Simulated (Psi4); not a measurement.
C5H5Ga, singlet, at a GFN2-xTB geometry (such geometries of metal compounds can be far from the true shape).

The Psi4 input:
```
memory 2 GB

molecule mol {
0 1
Ga    0.820468    0.078348   -0.843935
C    -0.226645   -1.091313    1.117970
C    -1.236943   -0.969814    0.147044
C    -1.527804    0.397400   -0.008801
C    -0.697268    1.120886    0.865807
C     0.106893    0.200811    1.562190
H     0.140499   -2.016411    1.534578
H    -1.776663   -1.785852   -0.307871
H    -2.328606    0.808601   -0.603606
H    -0.752564    2.181502    1.056068
H     0.773428    0.435549    2.377539
}

set {
  basis pcseg-1
  reference rks
}

energy('b3lyp')
print_variables()
```

Task: What number of basis functions does B3LYP/pcseg-1 (Psi4) give?

Result: 122

Task: Predict the total energy from B3LYP/pcseg-1.

Result: -2118.201941 Ha

Task: Estimate the dipole moment that B3LYP/pcseg-1 returns for this input.

Result: 0.55 D

Task: Give the nuclear repulsion energy at the level B3LYP/pcseg-1.

Result: 370.9543 Eh
